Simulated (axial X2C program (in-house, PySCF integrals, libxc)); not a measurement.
**Worked dissociation energy of RgH: MP2, 2c**

Computed with an axial X2C code built on PySCF integrals. Two-component (2c) means X2C with spin–orbit coupling and atomic mean-field two-electron Coulomb and Gaunt terms. Basis: Rg dyall-cv3z [14s16p12d8f4g], H dyall-v3z [6s2p1d] (cores contracted in-house); Gaussian nuclei, density fitting, unrestricted open shells. Masses: Rg 282 u (mass number), H 1.008 u.

Molecular state: Ω = 0 (closed shell).

Correlated methods: 12 electrons correlated (number of frozen shells: Rg 6 s, 5 p, 3 d, 2 f; H none), 246 virtual spin orbitals or spinors in MP2.

- E(Rg) (2M_J = 1): -46087.521023 hartree
- E(H) (2M_J = 1): -0.500004 hartree
- E(RgH) at Re: -46088.125790 hartree
- ωe: 2833.3 cm⁻¹
- ωexe: 44 cm⁻¹

(1) Work out De and D0.

One determinant describes the state; a PBE0 search over occupations chose it and may have missed a lower one. Closed shells are restricted here (equal orbitals for both partners); the stretched side of such a curve lies too high. Dissociation energies refer to the lowest single-determinant-based atoms at the same level and basis.

Each atomic determinant is the lowest at this level and need not be a pure J level. Totals compare only within one Hamiltonian and basis.

Results:

(1) De = -46087.521023 + (-0.500004) − (-46088.125790) = 0.10476 hartree = 2.851 eV. The zero-point energy is ωe/2 − ωexe/4 = 1406 cm⁻¹ = 0.174 eV, so D0 = 2.676 eV.

Time and hardware: a run of the calculation behind this (2 atoms in its input) took 7.7 s (wall time) on one thread of Intel Xeon at 2.3 GHz. The host was shared with other jobs.
